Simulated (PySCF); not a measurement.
**No⁸⁹⁺ (nobelium, charge +89) across methods**

[Ne] 3s2 3p1, 2P determinant. All numbers are calculated (PySCF 2.14, the spin-free X2C one-electron Hamiltonian (Gaussian nucleus), in an even-tempered Gaussian basis (16 s from 35 bohr⁻², ratio 2.5; 13 p from 45 bohr⁻², ratio 2.5; 4 d from 170 bohr⁻², ratio 2.7; 4 f from 250 bohr⁻², ratio 2.7)).

```
   method   E (hartree)  mean ε 3s α (eV)  mean ε 3s β (eV)  mean ε 3p α (eV)  Σ⟨r²⟩ (bohr²)   ⟨S²⟩
     PBE0     -24819.18          -15423.0          -15396.5          -13816.0        0.06974  0.750
      UHF  -24814.19012          -15494.1          -15450.6          -13881.6        0.06976  0.750
      PBE     -24820.68          -15398.9          -15377.8          -13793.7        0.06973  0.750
BHandHLYP     -24818.59          -15448.1          -15415.7          -13839.1        0.06974  0.750
     MN15     -24845.48          -15426.4          -15425.5          -13819.1        0.06956  0.750
   r2SCAN     -24818.75          -15403.8          -15377.9          -13799.8        0.06975  0.750
```

(1) Estimate the same row for LDA.

Spin-orbit coupling, absent here, splits the open shell strongly.

Results:

(1) E (hartree) = -24799.72; mean ε 3s α (eV) = -15391.0; mean ε 3s β (eV) = -15371.1; mean ε 3p α (eV) = -13788.0; Σ⟨r²⟩ (bohr²) = 0.06977; ⟨S²⟩ = 0.750.
